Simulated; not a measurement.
`C=C(C)B(C)F` + `C[SeH]` → `C[Se]B(C)F` + `C=CC` at 400 K and 1 bar (ligand exchange at a B–C bond).

Calculated with an electronic-structure code (gas phase, PBE0-D4/def2-TZVP geometries, no zero-point term in ΔE). CCSD(T)/CBS adds triple-zeta CCSD(T) − MP2 to the extrapolated MP2 energy (def2 sets, frozen cores). For Se outer-core shells are correlated without core-valence functions, which leaves a few kJ/mol of doubt a bond. Scalar relativity is left out up to krypton. One conformer a species, not always the lowest.

```tsv
species	CCSD(T)/CBS energy (Eh)	H − E (kJ/mol)	S (J/(mol·K))
`C=C(C)B(C)F`	-281.67365	335.7	410.3
`C[SeH]`	-2441.15625	135.4	284.5
`C[Se]B(C)F`	-2605.10413	248.2	404.3
`C=CC`	-117.74610	229.7	285.2
```

H − E and S are ideal-gas, rigid-rotor, harmonic terms from PBE0-D4/def2-TZVP, for one conformer and one mirror image of each species. 1 Eh = 2625.50 kJ/mol, R = 8.31446 J/(mol·K).

Task: By hand: ΔE, ΔH, ΔS and ΔG.

Result: ΔE = (-2605.10413) + (-117.74610) − (-281.67365) − (-2441.15625) = -0.02033 Eh = -53.4 kJ/mol. Δ(H − E) = 248.2 + 229.7 − 335.7 − 135.4 = 6.8, so ΔH = -46.6 kJ/mol. ΔS = 404.3 + 285.2 − 410.3 − 284.5 = -5.3 J/(mol·K). ΔG = -46.6 − 400 × (-5.3)/1000 = -44.5 kJ/mol.

Task: By hand: the equilibrium constant, and the temperature at which ΔG would vanish if ΔH and ΔS stayed fixed.

Result: log₁₀ K = −ΔG/(RT ln 10) = 5.8. ΔG = 0 at ΔH/ΔS = 8792 K, far beyond where these terms or the molecules hold.

The number of gas molecules stays the same, so ΔS is small and ΔH decides. A doubt of 5 kJ/mol in ΔE shifts log₁₀ K by 0.7 here. Other conformers and mirror images would add mixing entropy, several J/(mol·K) or more a flexible species. Modes under 60 cm⁻¹, often nearly free rotors, make the harmonic entropy too high. These are equilibria of isolated gas molecules and say nothing of rates. Largest T1 diagnostic: 0.011 (customary marks: 0.02 for closed shells, 0.045 for open ones).

Wall times of runs on species here (6 to 14 atoms): PBE0-D4/def2-TZVP relaxation (4 runs), 9.5 to 46 s each; PBE0-D4/def2-TZVP vibrational analysis (4 runs), 38 s to 5.4 min each. They ran on 2 to 4 threads of Intel Xeon Platinum 8259CL (where recorded). Some hosts were shared with other jobs. The program was a development build.
